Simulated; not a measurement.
Reactions of C2H5BO2, SMILES `CBOC=O`.

Calculated with an electronic-structure code (gas phase, PBE0-D4/def2-TZVP geometries, no zero-point term in ΔE). CCSD(T)/CBS adds triple-zeta CCSD(T) − MP2 to the extrapolated MP2 energy (def2 sets, frozen cores). This one scheme is used for every species. For Ge, Se outer-core shells are correlated without core-valence functions, which leaves a few kJ/mol of doubt a bond. Scalar relativity is left out up to krypton. One conformer a species, not always the lowest. Close contacts that the SMILES don't draw, and that count in the energies: S···B 2.13 Å in `CB[SiH](O)S`.

| reaction | CCSD(T)/CBS(def2) (kJ/mol) |
| --- | --- |
| `CBOC=O` + dimethylamine → `CN(C)C=O` + `CBO` | -68 |
| `CBOC=O` + `O[SiH2][SiH3]` → `CBO[SiH2][SiH3]` + `O=CO` | -29 |
| `CBOC=O` + CH₃OH → `CBOC` + `O=CO` | -40 |
| `CBOC=O` + `OC=[Se]` → `CBOC=[Se]` + `O=CO` | -15 |
| `CBOC=O` + `[CH3][GeH3]` → `[CH3][GeH2][CH]=O` + `CBO` | ? |
| `CBOC=O` + PH₃ → `CBP` + `O=CO` | 84 |
| `CBOC=O` + `O[SiH2]S` → `CB[SiH](O)S` + `O=CO` | 142 |
| `CBOC=O` + `NCS` → `CBSCN` + `O=CO` | ? |

Task: Fill in the missing values. (An estimate is asked.)

Result: The calculation gave: `CBOC=O` + `[CH3][GeH3]` → `[CH3][GeH2][CH]=O` + `CBO`: +20.8 kJ/mol; `CBOC=O` + `NCS` → `CBSCN` + `O=CO`: -4.0 kJ/mol.

Largest T1 diagnostic: 0.017, for `CBOC=[Se]`.

Wall times of runs on species here (4 to 14 atoms): PBE0-D4/def2-TZVP relaxation (19 runs), 2.5 s to 3.9 min each; PBE0-D4/def2-TZVP vibrational analysis (15 runs), 8.5 s to 4.1 min each. They ran on 2 to 4 threads of various AMD EPYC, Arm Neoverse and Intel Xeon processors (where recorded). Some hosts were shared, and the program was a development build.
